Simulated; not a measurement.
Steps of a relaxation of CH$_{6}$AlFSSi, SMILES `[F][AlH][CH2][SiH2]S` with RKS PBE0-D4/def2-TZVP.

```sh
$ dft run in.yaml --threads 4 --pin off --events-out ev --progress --plain --max-ram 10444MiB
```

```yaml
crystal:
  periodic: [false, false, false]
  atoms:
    - {symbol: F, position_ang: [-1.782851, 0.637719, 1.836201]}
    - {symbol: Al, position_ang: [-0.652023, -0.510604, 1.306800]}
    - {symbol: C, position_ang: [1.027919, 0.318457, 0.580866]}
    - {symbol: Si, position_ang: [0.656879, 0.116950, -1.225440]}
    - {symbol: S, position_ang: [-1.452466, -0.704079, -1.155693]}
    - {symbol: H, position_ang: [-0.707279, -1.968414, 1.950278]}
    - {symbol: H, position_ang: [1.083005, 1.387319, 0.876902]}
    - {symbol: H, position_ang: [1.967547, -0.191769, 0.877069]}
    - {symbol: H, position_ang: [0.585991, 1.334833, -2.102062]}
    - {symbol: H, position_ang: [1.389737, -0.990659, -1.920257]}
    - {symbol: H, position_ang: [-2.051359, 0.513346, -1.004065]}
basis:
  gaussian: {orbitals: def2-TZVP}
hamiltonian: {xc: pbe0, dispersion: d4}
relax: {f_tol: 0.005, max_steps: 150}
```

Positions (Å) and forces (eV/Å) along the path, 11 of 12 steps:

```xyz
11
step=1 energy=-29153.6028 eV
F    -1.783    0.638    1.836    0.481   -0.480   -0.253
Al   -0.652   -0.511    1.307   -0.339    0.399    0.091
C     1.028    0.318    0.581    0.239    0.124   -0.015
Si    0.657    0.117   -1.225   -0.229   -0.055    0.103
S    -1.452   -0.704   -1.156    0.210    0.574    0.182
H    -0.707   -1.968    1.950    0.026    0.179   -0.106
H     1.083    1.387    0.877   -0.026   -0.530   -0.156
H     1.968   -0.192    0.877   -0.479    0.260   -0.152
H     0.586    1.335   -2.102    0.022   -0.264    0.207
H     1.390   -0.991   -1.920   -0.138    0.215    0.148
H    -2.051    0.513   -1.004    0.232   -0.422   -0.049
11
step=2 energy=-29153.6463 eV
F    -1.789    0.632    1.780    0.312   -0.284   -0.094
Al   -0.645   -0.507    1.295   -0.273    0.305    0.041
C     1.026    0.318    0.579    0.067    0.043   -0.046
Si    0.641    0.114   -1.212   -0.063   -0.064    0.097
S    -1.440   -0.701   -1.131    0.068    0.252    0.011
H    -0.696   -1.956    1.924    0.017    0.022    0.002
H     1.083    1.376    0.867   -0.011   -0.154   -0.036
H     1.956   -0.187    0.866   -0.146    0.073   -0.038
H     0.573    1.322   -2.077   -0.001   -0.062    0.045
H     1.368   -0.984   -1.900   -0.018    0.054    0.031
H    -2.012    0.516   -0.972    0.047   -0.184   -0.015
11
step=3 energy=-29153.6489 eV
F    -1.749    0.645    1.829    0.093   -0.162   -0.134
Al   -0.657   -0.499    1.274   -0.071    0.177    0.195
C     1.016    0.317    0.574   -0.031   -0.029   -0.119
Si    0.643    0.109   -1.210    0.073    0.107    0.111
S    -1.426   -0.693   -1.145   -0.128   -0.095    0.008
H    -0.692   -1.944    1.903   -0.019   -0.062   -0.002
H     1.073    1.368    0.862   -0.006    0.076    0.022
H     1.934   -0.188    0.870    0.065   -0.048    0.033
H     0.578    1.312   -2.069    0.001    0.045   -0.051
H     1.383   -0.979   -1.888   -0.014   -0.055   -0.033
H    -2.037    0.494   -0.979    0.037    0.045   -0.030
11
step=4 energy=-29153.6541 eV
F    -1.766    0.634    1.800    0.111   -0.125   -0.057
Al   -0.647   -0.502    1.286   -0.121    0.155    0.086
C     1.022    0.318    0.577   -0.005   -0.011   -0.056
Si    0.638    0.112   -1.206    0.025    0.009    0.043
S    -1.434   -0.694   -1.134   -0.036    0.010   -0.016
H    -0.689   -1.950    1.914    0.002   -0.024    0.001
H     1.078    1.370    0.865   -0.006    0.019    0.012
H     1.944   -0.187    0.868    0.015   -0.013    0.010
H     0.572    1.315   -2.068    0.000    0.015   -0.016
H     1.368   -0.982   -1.889    0.004   -0.014   -0.009
H    -2.022    0.509   -0.991    0.011   -0.020    0.001
11
step=5 energy=-29153.6547 eV
F    -1.767    0.631    1.796    0.067   -0.071   -0.026
Al   -0.647   -0.501    1.288   -0.077    0.086    0.047
C     1.022    0.319    0.576    0.002   -0.005   -0.029
Si    0.639    0.112   -1.206    0.007    0.000    0.019
S    -1.435   -0.694   -1.134   -0.013    0.004   -0.015
H    -0.689   -1.951    1.913    0.005   -0.010    0.000
H     1.079    1.371    0.865   -0.002    0.009    0.007
H     1.944   -0.187    0.868    0.006   -0.006    0.006
H     0.572    1.316   -2.069    0.002    0.006   -0.007
H     1.368   -0.983   -1.890    0.002   -0.006   -0.003
H    -2.021    0.509   -0.988    0.003   -0.008    0.001
11
step=6 energy=-29153.6550 eV
F    -1.763    0.622    1.812   -0.002   -0.001    0.004
Al   -0.646   -0.501    1.290   -0.019    0.004    0.004
C     1.020    0.322    0.574   -0.011   -0.005    0.017
Si    0.638    0.109   -1.207    0.012   -0.002   -0.006
S    -1.440   -0.686   -1.134    0.007   -0.001   -0.012
H    -0.681   -1.956    1.905    0.004   -0.003   -0.003
H     1.066    1.375    0.865    0.010    0.006   -0.006
H     1.941   -0.180    0.877    0.009    0.007   -0.017
H     0.583    1.307   -2.081   -0.008    0.006    0.009
H     1.365   -0.990   -1.886   -0.002   -0.013    0.006
H    -2.020    0.520   -0.993   -0.001    0.002    0.005
11
step=7 energy=-29153.6552 eV
F    -1.768    0.607    1.826    0.005   -0.002   -0.003
Al   -0.646   -0.503    1.290   -0.013   -0.005    0.005
C     1.015    0.330    0.574    0.012   -0.022    0.003
Si    0.640    0.102   -1.206   -0.018    0.031   -0.014
S    -1.444   -0.674   -1.139    0.005    0.004    0.015
H    -0.673   -1.966    1.888    0.004    0.004   -0.003
H     1.057    1.386    0.854   -0.003    0.003   -0.007
H     1.942   -0.161    0.875    0.000   -0.004    0.009
H     0.595    1.296   -2.085    0.005    0.000   -0.011
H     1.357   -1.011   -1.874    0.005   -0.005    0.011
H    -2.009    0.538   -0.983   -0.001   -0.004   -0.004
11
step=8 energy=-29153.6553 eV
F    -1.768    0.609    1.826   -0.001    0.001   -0.001
Al   -0.647   -0.503    1.290   -0.002   -0.006    0.000
C     1.015    0.329    0.574    0.007   -0.008    0.006
Si    0.640    0.104   -1.207   -0.006    0.009   -0.003
S    -1.443   -0.675   -1.137    0.000    0.006    0.002
H    -0.673   -1.965    1.889    0.002    0.002   -0.002
H     1.058    1.384    0.856   -0.001    0.002   -0.003
H     1.941   -0.164    0.876    0.000    0.000    0.001
H     0.596    1.298   -2.087    0.000   -0.002   -0.005
H     1.357   -1.009   -1.873    0.003   -0.002    0.004
H    -2.012    0.535   -0.985   -0.002   -0.002   -0.001
11
step=10 energy=-29153.6554 eV
F    -1.769    0.597    1.839    0.002    0.000    0.001
Al   -0.646   -0.506    1.290    0.000    0.001   -0.006
C     1.013    0.335    0.574   -0.004    0.006   -0.004
Si    0.640    0.103   -1.207   -0.002   -0.005    0.003
S    -1.448   -0.663   -1.137    0.002    0.007    0.000
H    -0.663   -1.974    1.873    0.000   -0.001    0.002
H     1.048    1.391    0.852   -0.002   -0.006    0.000
H     1.941   -0.152    0.877    0.004    0.001    0.002
H     0.609    1.287   -2.100    0.000   -0.003    0.002
H     1.351   -1.024   -1.858    0.002    0.002   -0.001
H    -2.010    0.550   -0.984    0.000   -0.002    0.001
11
step=11 energy=-29153.6554 eV
F    -1.769    0.588    1.850   -0.001    0.001   -0.002
Al   -0.646   -0.509    1.288    0.007   -0.002   -0.001
C     1.010    0.339    0.573    0.000    0.000   -0.004
Si    0.640    0.099   -1.207    0.003    0.005    0.003
S    -1.452   -0.654   -1.138   -0.001   -0.002    0.002
H    -0.656   -1.981    1.864   -0.003    0.001   -0.002
H     1.038    1.396    0.849   -0.002   -0.005   -0.001
H     1.941   -0.141    0.879    0.000    0.003    0.001
H     0.620    1.278   -2.109   -0.001   -0.004    0.003
H     1.348   -1.035   -1.849   -0.006    0.003    0.000
H    -2.008    0.562   -0.979    0.005    0.000   -0.001
11
step=12 energy=-29153.6554 eV
F    -1.769    0.588    1.848    0.000    0.002    0.001
Al   -0.645   -0.509    1.289    0.000   -0.003   -0.004
C     1.010    0.339    0.573    0.002   -0.003   -0.001
Si    0.640    0.099   -1.207   -0.001    0.002   -0.001
S    -1.452   -0.654   -1.137    0.000    0.000    0.001
H    -0.658   -1.981    1.863    0.000    0.002    0.000
H     1.038    1.396    0.849   -0.001   -0.002    0.000
H     1.942   -0.140    0.880   -0.001    0.003    0.000
H     0.618    1.278   -2.108    0.001   -0.002    0.003
H     1.347   -1.035   -1.850   -0.002    0.003    0.001
H    -2.007    0.562   -0.978    0.002   -0.001    0.000
```

Hardware: 4 threads of an Intel Xeon Platinum 8488C on a shared host. Wall time 37 s, peak host memory 0.65 GiB.
